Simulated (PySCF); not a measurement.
C2H8B2.
Structure used (PBE0-D3(BJ)/def2-SVP), in Å, numbered top down from 1:
```xyz
12
C2H8B2 angstrom
B     -0.7713    1.5561    0.3934
B     -0.0586    0.1032   -0.0021
C     -0.9188   -1.1847   -0.3116
C      1.5174   -0.0292    0.0083
H     -1.0175    2.3894   -0.4551
H     -1.0561    1.8696    1.5309
H     -0.4030   -1.9185   -0.9515
H     -1.0765   -1.6777    0.6676
H     -1.9232   -0.9907   -0.7172
H      2.0888    0.9066    0.0926
H      1.7740   -0.6508    0.8874
H      1.8781   -0.5929   -0.8685
```

Method: core-valence-separated Tamm–Dancoff BHandHLYP/aug-pcX-1 (pcseg-1 on H) in PySCF, non-relativistic, gas phase, PBE0-D3(BJ)/def2-SVP geometry. No shift to experiment was applied.

Question: List the carbon K-edge absorption lines.

Answer: 
| E (eV) | f | core hole on | main final orbital |
| --- | --- | --- | --- |
| 283.89 | 0.0006 | C3/C4 | LUMO+2 (2 roots, f summed) |
| 283.95 | 0.0039 | C4 | LUMO (92 %) |
| 283.99 | 0.0032 | C3 | LUMO (93 %) |
| 284.81 | 0.0207 | C3/C4 | LUMO+1 (2 roots, f summed) |
| 285.66 | 0.0284 | C3 | LUMO+5 (40 %) |
| 285.69 | 0.0306 | C4 | LUMO+5 (41 %) |
| 285.77 | 0.0271 | C3 | spread |
| 285.81 | 0.0266 | C4 | spread |

The first line with a tenth or more of the strongest one's intensity is at 283.95 eV (f = 0.004), with the hole on C4 (sp3 carbon bound to boron). The strongest listed is at 285.69 eV (f = 0.031; C4).

Question: Give energies, oscillator strengths and core holes at the B K edge.

Answer: 
```tsv
E (eV)	f	core hole on	main final orbital
184.76	0.0879	B1	LUMO (79 %)
185.52	0.0893	B2	LUMO+2 (69 %)
187.93	0.0000	B2	LUMO (93 %)
188.97	0.0008	B1	LUMO+2 (74 %)
190.20	0.0007	B2	LUMO+1 (72 %)
190.47	0.0034	B1	LUMO+1 (45 %)
191.13	0.0162	B1	LUMO+5 (68 %)
191.15	0.0032	B2	LUMO+5 (90 %)
191.19	0.0043	B1	LUMO+3 (58 %)
191.20	0.0002	B2	LUMO+3 (87 %)
191.24	0.0012	B2	LUMO+4 (90 %)
```

The first line with a tenth or more of the strongest one's intensity is at 184.76 eV (f = 0.088), with the hole on B1 (three-coordinate boron). The strongest listed is at 185.52 eV (f = 0.089; B2).

Roots within 0.03 eV whose holes lie on the same, on equivalent or on shared atoms are summed into one line, and the highest roots are left out, as the search may have cut off their partners. Final orbitals are the ground state's empty Kohn–Sham orbitals.

Question: What is the summed oscillator strength of the listed C K lines, and their intensity-weighted mean energy?

Answer: Σf = 0.141 over 8 lines from 283.89 to 285.81 eV; the weighted mean is 285.50 eV. The strongest line holds 22 % of the sum.

The ionisation thresholds weren't computed; near and above them a finite basis only mimics Rydberg series and continuum.

Run time: the PySCF run behind this (12 atoms in its input) needed 16 s of wall time on one thread (processor not recorded).
